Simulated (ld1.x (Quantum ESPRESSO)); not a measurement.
## Transferability test, TM potential for oxygen

oxygen, norm-conserving Troullier–Martins (Kleinman–Bylander form), made with ld1.x (Quantum ESPRESSO) 7.5 (PBE, scalar-relativistic). Core [He], reference 2s1.75 2p4.25. Waves: 2p (bound): rc 2.15 bohr; 3d channel at 0.3 Ry: rc 2.00 bohr; 2s (bound): rc 0.80 bohr. Local part: the s channel. Core correction: a·sin(br)/r model core inside 0.60 bohr.

Energies are relative to the spin-unpolarised reference configuration 2s1.75 2p4.25; without spin polarisation the order of configurations can differ from experiment.

```json
{"valence configuration": "2s2 2p4", "charge": "0", "ΔE all-electron (eV)": "-3.734", "error AE − PS (meV)": "-1.4"}
{"valence configuration": "2s2 2p3", "charge": "+1", "ΔE all-electron (eV)": "12.697", "error AE − PS (meV)": "+145"}
{"valence configuration": "2s2 2p2", "charge": "+2", "ΔE all-electron (eV)": "46.283", "error AE − PS (meV)": "+908"}
{"valence configuration": "2s2 2p0", "charge": "+4", "ΔE all-electron (eV)": "177.057", "error AE − PS (meV)": "+8174"}
{"valence configuration": "2s2 2p1", "charge": "+3", "ΔE all-electron (eV)": "100.152", "error AE − PS (meV)": "+3175"}
{"valence configuration": "2s2 2p3.5", "charge": "+0.5", "ΔE all-electron (eV)": "2.552", "error AE − PS (meV)": "+35"}
{"valence configuration": "2s0 2p6", "charge": "0", "ΔE all-electron (eV)": "26.203", "error AE − PS (meV)": "-68"}
```

Levels in the configuration 2s2 2p2:

```
level  all-electron (eV)  pseudo (eV)
   2s            -58.346      -57.891
   2p            -43.242      -41.904
```

The run behind this needed 0.63 s (wall time) on one thread (processor not recorded).
